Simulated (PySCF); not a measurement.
This PySCF input asks for the NMR shieldings of SMILES C[Si](N(CC)NC)(C)C, C$_{6}$H$_{18}$N$_{2}$Si; the geometry comes from GFN2-xTB.

```python
import basis_set_exchange as bse
import numpy as np
from pyscf import gto, dft
from pyscf.prop import nmr

atoms = """
C     1.502959   -1.806594    1.239695
C     1.237231   -0.302443    1.328530
N     0.563706    0.235000    0.169020
N     1.352444    0.481139   -0.977300
C     2.125040    1.706199   -0.884682
Si   -1.125298    0.058679   -0.196187
C    -1.501111   -1.467384   -1.287320
C    -1.645884    1.627425   -1.139040
C    -2.078646   -0.078898    1.448074
H     2.015158   -2.153128    2.134058
H     2.121046   -2.042682    0.375477
H     0.560493   -2.338485    1.141866
H     0.605973   -0.098366    2.193866
H     2.184446    0.229642    1.470057
H     1.963481   -0.312948   -1.164256
H     2.591961    1.885481   -1.852030
H     1.433736    2.517817   -0.665335
H     2.908096    1.695890   -0.114282
H    -0.882286   -1.454359   -2.179468
H    -1.307472   -2.402185   -0.768505
H    -2.537600   -1.482527   -1.609519
H    -2.673763    1.553286   -1.478677
H    -1.567500    2.513375   -0.517082
H    -1.018665    1.777128   -2.010607
H    -1.849658    0.749875    2.110205
H    -1.849092   -0.998539    1.976471
H    -3.148689   -0.065975    1.269134
"""
names = dict.fromkeys(["C", "N", "Si", "H"], "pcSseg-1")
basis = {el: gto.basis.parse(bse.get_basis(n, elements=[el], fmt="nwchem")) for el, n in names.items()}
mol = gto.M(atom=atoms, basis=basis, charge=0, verbose=0)
mf = dft.RKS(mol, xc="PBE0")
mf.grids.level = 2
mf.grids.alignment = dft.numint.BLKSIZE   # the property module wants whole blocks of grid points
mf.conv_tol = 1e-9
mf.kernel()

calc = nmr.RKS(mf)   # GIAO
C = mf.mo_coeff
Co = C[:, mf.mo_occ > 0]
resp = mf.gen_response(singlet=True, hermi=2)
def vind(x):   # induced exchange potential for any number of trial vectors
    d = np.einsum("pi,xij,qj->xpq", C, 2 * x.reshape(-1, C.shape[1], Co.shape[1]), Co, optimize=True)
    return np.einsum("xpq,pi,qj->xij", resp(d - d.transpose(0, 2, 1)), C, Co, optimize=True).ravel()
mo1, _ = nmr.rhf.solve_mo1(calc, with_cphf=vind)
sigma = calc.kernel(mo1)
for i, s in enumerate(sigma):   # ppm
    w = np.linalg.eigvalsh((s + s.T) / 2)
    print("%2d %-2s iso %8.1f  s11 %8.1f  s22 %8.1f  s33 %8.1f" % (i, mol.atom_pure_symbol(i), w.mean(), *w))
```

Q: What are the results?

A: 
```
 0 C  iso    171.1  s11    148.8  s22    179.1  s33    185.5
 1 C  iso    145.9  s11    123.1  s22    143.2  s33    171.3
 2 N  iso    171.1  s11    130.6  s22    152.9  s33    229.8
 3 N  iso    191.4  s11    146.9  s22    179.2  s33    248.2
 4 C  iso    148.4  s11    118.9  s22    139.7  s33    186.6
 5 Si iso    348.9  s11    325.5  s22    349.3  s33    372.0
 6 C  iso    186.5  s11    174.9  s22    189.5  s33    195.0
 7 C  iso    187.1  s11    176.7  s22    189.1  s33    195.5
 8 C  iso    188.2  s11    184.1  s22    186.9  s33    193.7
 9 H  iso     31.0  s11     26.4  s22     27.6  s33     39.0
10 H  iso     30.5  s11     26.3  s22     29.8  s33     35.3
11 H  iso     31.0  s11     26.4  s22     31.3  s33     35.3
12 H  iso     28.9  s11     23.8  s22     29.4  s33     33.5
13 H  iso     28.6  s11     22.5  s22     29.4  s33     33.8
14 H  iso     29.4  s11     20.8  s22     30.4  s33     37.2
15 H  iso     29.2  s11     24.8  s22     26.2  s33     36.6
16 H  iso     29.5  s11     24.7  s22     29.5  s33     34.3
17 H  iso     28.6  s11     23.2  s22     27.4  s33     35.2
18 H  iso     31.2  s11     26.9  s22     29.9  s33     36.8
19 H  iso     32.0  s11     27.6  s22     30.2  s33     38.0
20 H  iso     32.0  s11     27.5  s22     29.1  s33     39.3
21 H  iso     32.1  s11     27.6  s22     29.2  s33     39.5
22 H  iso     31.8  s11     28.0  s22     29.1  s33     38.3
23 H  iso     31.0  s11     26.4  s22     30.2  s33     36.5
24 H  iso     31.7  s11     27.6  s22     29.2  s33     38.2
25 H  iso     31.6  s11     27.2  s22     30.2  s33     37.6
26 H  iso     31.7  s11     27.4  s22     28.8  s33     39.0
```

These numbers come from an equivalent density-fitted implementation of the same equations, which agrees with the script to about 0.01 ppm for H and up to a few tenths of a ppm for heavy atoms, so last digits may differ.

Q: Turn these shieldings into chemical shifts. δ = σ(ref) − σ, references computed at the same level: ¹³C (186.93 ppm), ²⁹Si (349.16 ppm), ¹H (31.72 ppm) against TMS; ¹⁵N (267.73 ppm) against NH3.

A: Averaging equivalent atoms: C 1: 41.0; C 4: 38.5; C 0: 15.8; C 6/7/8: -0.3; N 2: 96.6; N 3: 76.3; Si 5: 0.2; H 12/13: 2.99; H 15/16/17: 2.62; H 14: 2.27; H 9/10/11: 0.87; H 18/19/20/21/22/23/24/25/26: 0.04 ppm. Experimental scales use liquid or dissolved standards, which lie at an offset from isolated NH3 (liquid NH3: subtract about 20 ppm).

Size and cost of the density-fitted run: 250 basis functions, 49 s wall time on 1 thread of an Intel Xeon 6975P-C, shared host; peak memory 1.2 GiB.
